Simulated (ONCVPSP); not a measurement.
# PBEsol ONCV dataset for astatine (At), scalar-relativistic all-electron reference.

| Quantity | Value |
| --- | --- |
| Element | astatine |
| Generator | ONCVPSP 4.0.1 |
| Type | optimised norm-conserving Vanderbilt (ONCV) |
| Functional | PBEsol |
| Relativity | scalar-relativistic |
| Frozen core | [Xe] 4f14 |
| Valence charge | 17 |
| Reference configuration | 5d10 6s2 6p4.5 (charge +0.5) |
| Partial waves | 6s: rc 1.45 bohr, ncon 4, nbas 8, qcut 4.9 1/bohr, 2 projectors, debl 3.4 Ha; 6p: rc 2.25 bohr, ncon 4, nbas 9, qcut 3.2 1/bohr, 2 projectors, debl 2.2 Ha; 5d: rc 1.25 bohr, ncon 4, nbas 7, qcut 8.8 1/bohr, 2 projectors, debl 3.5 Ha |
| Local potential | polynomial inside 1.15 bohr (lpopt 5, dvloc0 6 Ha) |
| Core correction | none |

Problem. Does the generator finish with these settings?

Solution. No. ONCVPSP 4.0.1 stopped with "optimize: ERROR ps0norm > uunorm, code will stop": the continuity conditions at rc already need more norm inside rc than the all-electron wave has, so norm conservation cannot be met. It happened in the s channel.

Cost: the ONCVPSP run behind this lasted 0.47 s of wall time on one thread (processor not recorded).
